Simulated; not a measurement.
All-electron atom: At LXVII in [Ar] 3d1.

All-electron calculation, scalar-relativistic Kohn-Sham, exchange-only LDA, spin-polarised, spherical densities, point nucleus; open shells are filled with parallel spins first (spin-orbit coupling, left out, can overturn this in heavy ions). Program: a radial shooting solver on a logarithmic mesh with Libxc functionals.

Energy parts (eV):
part                   energy
total              -489311.15
kinetic             575828.89
electron-nucleus  -1111032.54
Hartree              51430.89
exchange             -5538.39

Orbitals (lengths in bohr, moments of r in powers of bohr; <r^-3> diverges for s and p1/2):
orbital	occ.	eigenvalue (eV)	<r^-3>
1s up	1	-101125.9	-
1s down	1	-101125.7	-
2s up	1	-22508.22	-
2s down	1	-22501.12	-
2p up	3	-19930.60	34680
2p down	3	-19924.65	34700
3s up	1	-8749.739	-
3s down	1	-8741.294	-
3p up	3	-8003.838	9489
3p down	3	-7995.464	9474
3d up	1	-7410.695	1158
3d down	0	-7400.244	1157

The highest occupied level is 3d up at -7410.7 eV. The density falls to 0.001 e/bohr^3 at r = 0.51 bohr. For comparison, the ionisation energy in NIST's Atomic Spectra Database is 7570 eV (theoretical). In exact Kohn-Sham theory the highest level is minus the ionisation energy, but local and semilocal functionals leave it too shallow, through self-interaction and a potential that decays too fast; potentials with the right tail come closer.

Time and hardware: the calculation behind this took 0.14 s on one thread (processor not recorded).
